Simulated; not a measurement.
Two structures of CH6GaNS, singlet, reached by relaxing down either side of one saddle point (PBE0-D4/def2-TZVP). Energies are electronic, without zero-point energy. Basis: def2-TZVPP and def2-QZVPP; cores frozen in the correlated methods. Filled d shells of the heavier atoms are correlated. The def2 sets are not built for correlating such inner shells, so the correlated values are less sure here. Extrapolation: Hartree–Fock as exp(−7.88 √X), correlation as X^−2.97. First:

```
10
angstrom
Ga -0.2344 0.0431 -0.1791
N 1.1488 -0.4280 -1.2551
S -2.1492 0.5176 -1.1835
H -1.6806 0.3056 -2.4239
C -0.0843 0.1497 1.7667
H 1.1026 -0.4698 -2.2581
H 2.0655 -0.6547 -0.9097
H 0.7272 -0.4815 2.1322
H -1.0155 -0.1615 2.2421
H 0.1198 1.1795 2.0685
```

Second:

Ga1  (-0.991, 0.104, -0.008)
N2  (0.665, -0.251, -1.413)
S3  (-2.587, 0.107, -1.298)
H4  (0.086, -0.300, -2.249)
C5  (-0.061, 0.224, 1.703)
H6  (1.341, 0.498, -1.527)
H7  (1.175, -1.123, -1.316)
H8  (0.476, -0.705, 1.911)
H9  (-0.770, 0.404, 2.512)
H10  (0.664, 1.041, 1.686)
(Å)

(1) Which bonds change from the first to the second?

(2) Give the saddle point's structure and its height above each. (An estimate is asked for; the value comes from the calculation.)

No T1 diagnostic of these runs exceeds 0.015.

Answers

(1) CH₆GaNS ([CH3][Ga]([NH2])[SH]) → CH₃GaS ([CH3][Ga][S]) + NH₃ (still joined by a long Ga–N bond); bonds formed: N2–H4; bonds broken: S3–H4; bonds weakened to dative contacts: Ga1–N2.

(2) By the calculation: 29.06 kcal/mol above the first and 20.90 kcal/mol above the second (CCSD(T) at an estimated basis limit (MP2 extrapolated from triple and quadruple zeta, plus CCSD(T) − MP2 in triple zeta)).
Ga1  (-0.566, 0.048, -0.027)
N2  (0.701, -0.251, -1.517)
S3  (-2.109, -0.002, -1.502)
H4  (-0.616, -0.205, -2.059)
C5  (-0.067, 0.237, 1.845)
H6  (1.339, 0.492, -1.782)
H7  (1.205, -1.129, -1.575)
H8  (0.362, -0.699, 2.209)
H9  (-0.935, 0.489, 2.456)
H10  (0.686, 1.020, 1.953)
(Å)

Labels in which every atom is bracketed show which atoms are joined, not bond orders.

For scale, one of the runs: CCSD(T)/def2-TZVPP, 236 basis functions, launched by `dft run in.yaml --threads 4 --pin off --events-out ev --progress --plain --max-ram 9574MiB`. Time: 3.1 min of wall clock on 4 CPU threads of an Intel Xeon; the host was shared. Peak host memory: 4.2 GiB.
